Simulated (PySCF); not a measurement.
tert-butylbenzene, C10H14.
Numbering: `[CH3:1][C:2]([CH3:3])([CH3:4])[c:5]1[cH:6][cH:7][cH:8][cH:9][cH:10]1` (hydrogens: H11, H12, H13 on C1; H14, H15, H16 on C3; H17, H18, H19 on C4; H20 on C6; H21 on C7; H22 on C8; H23 on C9; H24 on C10)

The same species was optimised twice, with GFN2-xTB and with PBE0-D3(BJ)/def2-SVP (PySCF), and the same property calculations (PySCF, gas phase) were run on both structures.

```json
{"coordinate": "C8–C9 (Å)", "GFN2-xTB": "1.384", "PBE0-D3(BJ)/def2-SVP": "1.395", "change": "+0.011"}
{"coordinate": "C6–C7 (Å)", "GFN2-xTB": "1.385", "PBE0-D3(BJ)/def2-SVP": "1.396", "change": "+0.011"}
{"coordinate": "C5–C10 (Å)", "GFN2-xTB": "1.393", "PBE0-D3(BJ)/def2-SVP": "1.404", "change": "+0.011"}
{"coordinate": "C5–C6 (Å)", "GFN2-xTB": "1.389", "PBE0-D3(BJ)/def2-SVP": "1.399", "change": "+0.010"}
{"coordinate": "C9–C10 (Å)", "GFN2-xTB": "1.382", "PBE0-D3(BJ)/def2-SVP": "1.391", "change": "+0.009"}
{"coordinate": "C2–C5 (Å)", "GFN2-xTB": "1.521", "PBE0-D3(BJ)/def2-SVP": "1.530", "change": "+0.009"}
{"coordinate": "C7–C8 (Å)", "GFN2-xTB": "1.382", "PBE0-D3(BJ)/def2-SVP": "1.391", "change": "+0.009"}
{"coordinate": "C2–C4 (Å)", "GFN2-xTB": "1.531", "PBE0-D3(BJ)/def2-SVP": "1.529", "change": "-0.002"}
{"coordinate": "C1–C2 (Å)", "GFN2-xTB": "1.535", "PBE0-D3(BJ)/def2-SVP": "1.536", "change": "+0.001"}
{"coordinate": "C2–C3 (Å)", "GFN2-xTB": "1.535", "PBE0-D3(BJ)/def2-SVP": "1.536", "change": "+0.001"}
{"coordinate": "C4–C2–C5 (°)", "GFN2-xTB": "112.6", "PBE0-D3(BJ)/def2-SVP": "112.1", "change": "-0.5"}
{"coordinate": "C2–C5–C10 (°)", "GFN2-xTB": "119.5", "PBE0-D3(BJ)/def2-SVP": "119.7", "change": "+0.2"}
{"coordinate": "C3–C2–C4 (°)", "GFN2-xTB": "108.2", "PBE0-D3(BJ)/def2-SVP": "108.4", "change": "+0.2"}
{"coordinate": "C1–C2–C3 (°)", "GFN2-xTB": "109.7", "PBE0-D3(BJ)/def2-SVP": "109.6", "change": "-0.1"}
{"coordinate": "C1–C2–C4 (°)", "GFN2-xTB": "108.2", "PBE0-D3(BJ)/def2-SVP": "108.3", "change": "+0.1"}
{"coordinate": "C1–C2–C5 (°)", "GFN2-xTB": "109.0", "PBE0-D3(BJ)/def2-SVP": "109.2", "change": "+0.2"}
{"coordinate": "C6–C5–C10 (°)", "GFN2-xTB": "117.6", "PBE0-D3(BJ)/def2-SVP": "117.4", "change": "-0.2"}
{"coordinate": "C5–C6–C7 (°)", "GFN2-xTB": "121.2", "PBE0-D3(BJ)/def2-SVP": "121.3", "change": "+0.1"}
{"coordinate": "C1–C2–C5–C6 (°)", "GFN2-xTB": "-120", "PBE0-D3(BJ)/def2-SVP": "-120", "change": "0"}
```

Rotational constants: A = 2586, B = 963.1, C = 829.1 MHz (GFN2-xTB) against A = 2562, B = 952.1, C = 818.9 MHz (PBE0-D3(BJ)/def2-SVP). Point groups within 0.08 Å: Cs and Cs. Atoms that the bonding makes alike are paired by their places after alignment.

On the GFN2-xTB structure: HOMO (eV) -6.99 [PBE0/pcSseg-1]; LUMO (eV) -0.09 [PBE0/pcSseg-1]; dipole (D) 0.42 [PBE0/pcSseg-1]; GIAO shielding of C1/C3/C4 (mean) (ppm) 153.6 [PBE0/pcSseg-1]; GIAO shielding of C2 (ppm) 150.4 [PBE0/pcSseg-1]; GIAO shielding of C5 (ppm) 30.6 [PBE0/pcSseg-1]; GIAO shielding of C6/C10 (mean) (ppm) 56.2 [PBE0/pcSseg-1]; GIAO shielding of C7/C9 (mean) (ppm) 53.2 [PBE0/pcSseg-1]; GIAO shielding of C8 (ppm) 55.8 [PBE0/pcSseg-1].

Problem. What do these properties become on the PBE0-D3(BJ)/def2-SVP structure?

Solution. 
| property | level | on GFN2-xTB | on PBE0-D3(BJ)/def2-SVP | change |
| --- | --- | --- | --- | --- |
| HOMO (eV) | PBE0/pcSseg-1 | -6.99 | -6.98 | +0.01 |
| LUMO (eV) | PBE0/pcSseg-1 | -0.09 | -0.15 | -0.06 |
| dipole (D) | PBE0/pcSseg-1 | 0.42 | 0.43 | +0.01 |
| energy, GFN2-xTB geometry as zero (kcal/mol) | PBE0/pcSseg-1 | 0.0 | -0.5 | -0.5 |
| GIAO shielding of C1/C3/C4 (mean) (ppm) | PBE0/pcSseg-1 | 153.6 | 151.4 | -2.2 |
| GIAO shielding of C2 (ppm) | PBE0/pcSseg-1 | 150.4 | 149.4 | -1.0 |
| GIAO shielding of C5 (ppm) | PBE0/pcSseg-1 | 30.6 | 28.3 | -2.3 |
| GIAO shielding of C6/C10 (mean) (ppm) | PBE0/pcSseg-1 | 56.2 | 53.4 | -2.8 |
| GIAO shielding of C7/C9 (mean) (ppm) | PBE0/pcSseg-1 | 53.2 | 50.9 | -2.3 |
| GIAO shielding of C8 (ppm) | PBE0/pcSseg-1 | 55.8 | 53.2 | -2.6 |

The heavy atoms differ by 0.013 Å rms after alignment (one structure mirrored). Among bonds between heavy atoms C5–C6, C5–C10, C6–C7 and C8–C9 change most and about equally (+0.010 to +0.011 Å). Changes are differences of the printed values. Neither structure is proved a minimum here.

The values belong to the conformer `[CH3:1][C:2]([CH3:3])([CH3:4])[c:5]1[cH:6][cH:7][cH:8][cH:9][cH:10]1`: C1–C2–C5–C6 -120°.

Wall-clock times with 24 atoms in the input: PBE0/pcSseg-1 NMR shielding (2 runs), 52 s to 1.7 min each; PBE0-D3(BJ)/def2-SVP geometry optimisation, 2 min. They ran on one thread (processor not recorded). Each time covers all that its run computed.
